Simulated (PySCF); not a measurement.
A GIAO shielding run with PySCF 2.14.0 with density-fitted response routines (density fitting, non-relativistic, gas phase) on `C(C)[Si@H]1C=CC=C1CF`, C₇H₁₁FSi:

```
$ OMP_NUM_THREADS=1 python probes_run.py task.json out

{"job": {"kind": "nmr", "xc": "PBE0", "basis": "pcSseg-1"}, "charge": 0, "multiplicity": 1}
C      2.992211    -0.177037    -0.124415
C      1.673334     0.495782     0.244541
Si     0.166406    -0.249664    -0.600688
C     -0.329361    -1.954229     0.005601
C     -1.564709    -1.839541     0.539879
C     -2.191106    -0.500573     0.516169
C     -1.475906     0.497267    -0.046855
C     -1.914554     1.906047    -0.213726
F     -0.822520     2.749356    -0.252523
H      3.849452     0.314155     0.362474
H      3.007072    -1.235941     0.179736
H      3.173779    -0.147838    -1.210815
H      1.683118     1.567248    -0.017351
H      1.498261     0.452133     1.332706
H      0.332303    -0.185679    -2.088203
H      0.213805    -2.901597     0.002868
H     -2.107775    -2.677088     0.993106
H     -3.190709    -0.360889     0.946901
H     -2.464254     2.033103    -1.164939
H     -2.577429     2.232382     0.607161
```

Hardware: 1 thread of an Arm Neoverse N1, shared host. The job also computes population analyses, field gradients, ring-centre shieldings.

(1) How large is the calculation?

(2) How long does it take, and how much memory does it need?

(3) And these other runs on the same molecule and hardware: GIAO shielding at wB97X-D/pcSseg-1?

Answers

(1) 76 electrons, 215 basis functions and 1133 auxiliary functions.

(2) 75 s of wall time, with 14 SCF cycles and 5 response iterations; peak memory 1 GiB. Times on a shared host scatter by some tens of per cent.

(3) wB97X-D/pcSseg-1: 215 functions, 93 s.
